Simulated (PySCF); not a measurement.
Can point charges reproduce the dipole moment of `Cc1nccpc1C`?

Coordinates (GFN2-xTB, Å) and charges (e) from the PBE0/pcSseg-1 density (PySCF):

```csv
atom,x,y,z,Mulliken,IAO,Hirshfeld,ESP-fitted
C1,-1.127,1.587,0.248,-0.1726,-0.4352,-0.1224,-0.5116
C2,-0.005,0.594,0.164,+0.0899,+0.1516,+0.0716,+0.4804
N3,1.179,1.080,0.511,-0.4264,-0.2877,-0.1536,-0.4964
C4,2.269,0.338,0.497,+0.1420,+0.0008,+0.0140,+0.0538
C5,2.356,-0.991,0.139,-0.4394,-0.4155,-0.1192,-0.1142
P6,0.990,-1.928,-0.369,+0.5244,+0.3927,+0.1110,-0.1283
C7,-0.258,-0.713,-0.249,-0.5977,-0.2345,-0.0542,+0.1061
C8,-1.651,-1.133,-0.615,-0.1488,-0.4201,-0.1207,-0.4918
H9,-0.728,2.538,0.588,+0.1378,+0.1686,+0.0454,+0.1398
H10,-1.597,1.722,-0.726,+0.1303,+0.1499,+0.0471,+0.1398
H11,-1.891,1.248,0.945,+0.1303,+0.1499,+0.0470,+0.1413
H12,3.166,0.865,0.805,+0.1012,+0.1554,+0.0490,+0.1088
H13,3.318,-1.484,0.174,+0.1333,+0.1678,+0.0473,+0.1306
H14,-2.033,-0.531,-1.440,+0.1354,+0.1530,+0.0478,+0.1407
H15,-1.667,-2.181,-0.913,+0.1250,+0.1504,+0.0417,+0.1612
H16,-2.328,-1.003,0.230,+0.1353,+0.1530,+0.0478,+0.1398
```

Question: What dipole does each set of charges give (1 e·Å = 4.803 D), and what does the density give?

Answer: The full density gives (-0.93, -0.40, -0.27) D, 1.04 D in size; dipole vectors point from the negative to the positive end.

```tsv
scheme	μx	μy	μz	size (D)	share of the full size (%)	angle to the full dipole (°)
Mulliken	-3.33	-2.24	-1.22	4.20	402	11
IAO	-0.95	-2.00	-0.73	2.33	223	40
Hirshfeld	-0.64	-0.82	-0.34	1.09	104	28
ESP-fitted	-0.94	-0.46	-0.29	1.08	104	3
```

Question: Which set comes closest?

Answer: Length of the difference vector: ESP-fitted 0.07 D, Hirshfeld 0.52 D, IAO 1.67 D, Mulliken 3.18 D. Closest: ESP-fitted. ESP charges are fitted to the potential around the molecule, whose slowest-falling term is the dipole's. The schemes that divide the density aren't constrained to reproduce the dipole.

Question: What is left for the Hirshfeld atoms' own dipoles?

Answer: The shares of the density sum to the whole, so what Σ q r misses lies in dipoles about the nuclei. The atomic dipoles sum to (-0.93, -0.40, -0.27) − (-0.64, -0.82, -0.34) = (-0.29, 0.42, 0.07) D, 0.52 D in size.

Question: With the origin at the mean of the coordinates, (0.000, 0.001, -0.001) Å, which are the largest single terms, by size, of the Hirshfeld dipole along the direction of the full one?

Answer: C8 -1.19, N3 +1.17, C5 +1.00, H12 -0.79, H13 -0.55 D; all 16 atoms together +0.96 D. The single terms depend on the origin, their sum doesn't.

Question: Give the size of the full dipole in other units.

Answer: 1.04 D = 0.411 au = 0.218 e·Å = 3.49 × 10⁻³⁰ C·m.

Isolated species at its GFN2-xTB geometry, gas phase.

The PBE0/pcSseg-1 NMR shielding run behind this (16 atoms in its input) took 68 s (wall time) on one thread (processor not recorded).
